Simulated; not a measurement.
All-electron atom: Es10+ in [Hg] 5f7 6p2 (the NIST ground configuration). Method: scalar-relativistic Kohn-Sham, LB94 model potential, spin-polarised, spherical densities, finite nucleus; open shells are filled with parallel spins first (spin-orbit coupling, left out, can overturn this in heavy ions); Fermi nuclear charge, rms radius 5.85 fm (estimated from 0.836 A^(1/3) + 0.57 fm); computed with a radial shooting solver on a logarithmic mesh with Libxc functionals.

Radial electron density D(r) = 4 pi r^2 rho(r):

r (bohr)  D(r) (e/bohr)   spin D(r)
0.001598          55.90   -0.000227
0.001845          64.92   -0.000209
0.002131          74.80   -0.000156
0.002461          85.39  -0.0000457
0.002842          96.47    0.000155
0.003283          107.7    0.000496
0.003761          118.0     0.00101
0.004343          128.0     0.00186
0.005016          136.6     0.00315
0.005793          142.9     0.00508
0.00669           146.4     0.00791
0.007726          146.9      0.0119
0.008923          144.3      0.0175
0.01031           139.4      0.0250
0.0119            133.6      0.0347
0.01363           129.1      0.0459
0.01575           127.7      0.0595
0.01819           131.8      0.0737
0.021             142.5      0.0863
0.02426           158.7      0.0940
0.02801           177.1      0.0932
0.03235           192.4      0.0810
0.03736           199.3      0.0582
0.04315           194.8      0.0317
0.04943           181.9      0.0174
0.05709           166.2      0.0353
0.06593           158.1       0.110
0.07614           163.6       0.257
0.08794           179.4       0.474
0.1016            193.0       0.752
0.1173            190.4        1.09
0.1355            168.6        1.52
0.1564            140.3        2.05
0.1792            124.9        2.58
0.207             128.4        2.91
0.239             141.2        2.69
0.2761            142.3        1.78
0.3188            121.8       0.596
0.3682            89.47    -0.00189
0.4252            63.15       0.734
0.4911            51.63        2.80
0.5672            49.56        5.41
0.6498            47.39        7.51
0.7504            40.60        8.85
0.8667            31.02        9.25
1.001             21.91        8.80
1.156             14.67        7.54
1.335             9.124        5.60
1.542             4.987        3.47
1.78              2.248        1.71
2.056            0.7890       0.644
2.356            0.2224       0.191
2.721           0.04134      0.0372
3.142          0.005126     0.00477
3.629         0.0003989    0.000381

D(r) has 4 maxima, at r = 0.00731, 0.0380, 0.107, 0.259 bohr, and minima at 0.0153, 0.0670, 0.187 bohr, inside which lie 1.81, 10.74, 30.22 electrons.

Timing: the run behind this took 0.4 s on one thread (processor not recorded).
